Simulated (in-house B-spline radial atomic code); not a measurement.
BHandHLYP excitations of Rn6+

Method: BHandHLYP. Computed with an all-electron radial atomic-structure program (B-spline basis): linear response of the closed shell [Xe] 4f14 5d10 6s2 with the functional's adiabatic kernel; scalar-relativistic (spin-free one-electron X2C), finite nucleus, no spin-orbit coupling, no double excitations, S, P, D and F terms only; shells from n = 4 respond. Only terms of natural parity with L up to 3 were computed.

Spin-orbit coupling is strong here, so these LS terms don't match observed levels.

Command:
```bash
python run_td.py task.json out
```
Settings (radii: box in bohr, nucleus in fm):
```
Z                        86
electrons                80
configuration            [Xe] 4f14 5d10 6s2
hamiltonian              x2c
method                   bhandhlyp
box_radius               14.35
rms_radius               5.6915
intervals                69
```

Time taken, with all properties: 6.4 s on 1 thread of Arm Neoverse N1, on a shared host.

The lowest states, in the order of their Tamm-Dancoff energies; the method's threshold (minus the highest occupied level) is 87.41 eV. Labels give the largest channel, * marks a mixed state, and oscillator strengths are full-response dipole values. Semilocal kernels can invert the small singlet-triplet splittings of Rydberg terms. Energies in eV:

```tsv
state	full response	Tamm-Dancoff	oscillator strength
6s → 6p 3P	16.442	16.581	-
6s → 6p 1P	20.443	20.934	1.74
6s → 5f 3F	36.59	36.66	-
6s → 5f 1F	38.12	38.14	-
6s → 6d 3D	38.64	38.65	-
6s → 6d 1D	39.85	39.88	-
6s → 7s 3S	?	?	-
6s → 7s 1S	43.88	43.93	-
5d → 6p 3P	?	?	-
5d → 6p 3F	49.41	49.47	-
```

(1) Where does 5d → 6p 3P lie?

(2) Where does 6s → 7s 3S lie?

(3) How large is the singlet-triplet splitting of 6s → 6p (P terms) in Tamm-Dancoff?

(4) What polarisabilities and dispersion coefficient does the method give?

Results:

(1) At 48.92 eV in full response, 48.97 eV in Tamm-Dancoff.

(2) At 42.88 eV in full response, 42.89 eV in Tamm-Dancoff.

(3) 4.35 eV, from the unrounded values.

(4) Dipole 4.842 bohr³, quadrupole 7.929 bohr⁵, C6 22.05 hartree·bohr⁶ for two such species.
